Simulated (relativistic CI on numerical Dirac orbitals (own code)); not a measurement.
# Electric-dipole lines of Fl⁴⁷⁺

Calculated at this level of theory: Dirac-Coulomb-Breit CI, orbitals from a KLI potential per configuration, QED by a radiative potential, unscaled Slater integrals (own radial code, finite nucleus).

Configuration list (outside the closed core [Kr] 4d10): 4f14 5s2 5p5, 4f14 5s2 5p4 5d, 4f14 5s 5p6, 4f14 5s2 5p4 5f, 4f14 5s 5p5 5d, 4f14 5s2 5p4 5g, 4f14 5s 5p5 5f, 4f14 5s2 5p3 5d 5f, 4f14 5s 5p5 5g, 4f14 5s2 5p4 6s, 4f13 5s2 5p6, 4f14 5s 5p4 5d2. Double excitations out of closed p, d and f shells are left out; levels of such configurations are missing from the list, as are those of other unlisted configurations, and high levels can miss mixing partners.

```
λ vac (nm)                          Lower                             Upper   A (s⁻¹)        gf  Branching (%)
    2.2168       4f14 5s2 5p5 2P°_3/2 [1]       4f14 5s2 5p4 6s 2P_3/2 [43]  1.05e+13  3.08e+00          100.0
    2.5606       4f14 5s2 5p5 2P°_3/2 [1]       4f14 5s2 5p4 5d 2P_3/2 [33]  1.01e+13  3.99e+00           99.9
    2.5627       4f14 5s2 5p5 2P°_3/2 [1]       4f14 5s2 5p4 5d 2P_1/2 [32]  1.46e+13  2.88e+00          100.0
    2.5640       4f14 5s2 5p5 2P°_3/2 [1]       4f14 5s2 5p4 5d 2D_5/2 [31]  1.06e+13  6.29e+00          100.0
    2.8379     4f14 5s2 5p4 5d 4F_9/2 [8]       4f14 5s 5p5 5d 2F°_7/2 [87]  5.16e+12  4.98e+00           48.7
    2.8479     4f14 5s2 5p4 5d 2F_7/2 [5]       4f14 5s 5p5 5d 2F°_5/2 [51]  6.35e+12  4.63e+00           57.5
    2.8919    4f14 5s2 5p4 5d 2D_5/2 [10]       4f14 5s 5p5 5d 2D°_5/2 [88]  5.68e+12  4.27e+00           57.5
    2.9272     4f14 5s2 5p4 5d 4D_5/2 [3]       4f14 5s 5p5 5d 4D°_5/2 [47]  3.17e+12  2.44e+00           63.7
    2.9323     4f14 5s2 5p4 5d 2F_7/2 [5]       4f14 5s 5p5 5d 4F°_7/2 [48]  3.72e+12  3.84e+00           79.9
    2.9651     4f14 5s2 5p4 5d 4F_9/2 [8]       4f14 5s 5p5 5d 4F°_9/2 [74]  3.44e+12  4.53e+00           76.4
    4.5334     4f14 5s2 5p4 5d 2F_7/2 [5]      4f14 5s2 5p4 5f 2G°_9/2 [19]  1.83e+12  5.65e+00           95.6
    4.5367     4f14 5s2 5p4 5d 4D_5/2 [3]      4f14 5s2 5p4 5f 4F°_7/2 [17]  1.29e+12  3.18e+00           74.7
    4.9854   4f14 5s2 5p4 5f 2G°_9/2 [19]  4f14 5s2 5p3 5d 5f 4G_11/2 [132]  2.42e+12  1.08e+01            n/a
    5.0170   4f14 5s2 5p4 5f 2F°_7/2 [25]   4f14 5s2 5p3 5d 5f 2G_9/2 [144]  2.19e+12  8.28e+00            n/a
    5.0737   4f14 5s2 5p4 5f 4F°_7/2 [17]   4f14 5s2 5p3 5d 5f 4G_9/2 [127]  2.08e+12  8.01e+00            n/a
    5.1066  4f14 5s2 5p4 5f 4G°_11/2 [22]  4f14 5s2 5p3 5d 5f 4H_13/2 [136]  2.40e+12  1.31e+01            n/a
    5.1518       4f14 5s2 5p5 2P°_3/2 [1]       4f14 5s2 5p4 5d 2D_5/2 [12]  2.44e+12  5.84e+00          100.0
    5.1744     4f14 5s2 5p4 5d 4F_9/2 [8]     4f14 5s2 5p4 5f 4G°_11/2 [22]  1.39e+12  6.71e+00          100.0
    5.1751     4f14 5s2 5p4 5d 2F_7/2 [7]      4f14 5s2 5p4 5f 2G°_9/2 [21]  1.19e+12  4.76e+00           90.3
    5.2396       4f14 5s2 5p5 2P°_3/2 [1]       4f14 5s2 5p4 5d 2P_3/2 [11]  1.71e+12  2.82e+00          100.0
```

Terms are leading LS components. Brackets give the number of a level in order of energy, since labels repeat. The list gives strong lines, with weight on those to low levels, without lines whose two gauges differ by over a factor of 2.5, among the lowest 200 of 746 levels, so that lines to higher ones, which can be the strongest, are missing. Levels whose partners in the same complex of configurations lie outside the list can be far off, and so can their lines. Rates are taken at the computed energies, electric ones in the length gauge.

At this charge energies of transitions that change n are usually good to better than 1 %, and those within a shell (Δn = 0) to a few per cent.

Task: From the table, what is the radiative lifetime of 4f14 5s2 5p4 6s 2P_3/2?

Result: The listed rates from this level add up to about 1.05e+13 s⁻¹, 100 % of its decay; with all channels τ = 9.56e-14 s.

LS names give the leading component of a level, which can be under half, so a name can repeat, a term be missing and a line seem to break the LS rules.

Cost: the run behind this took 0.77 s (wall time) on one thread of Intel Xeon 6975P-C (Granite Rapids). The host was shared, so the time is rough.
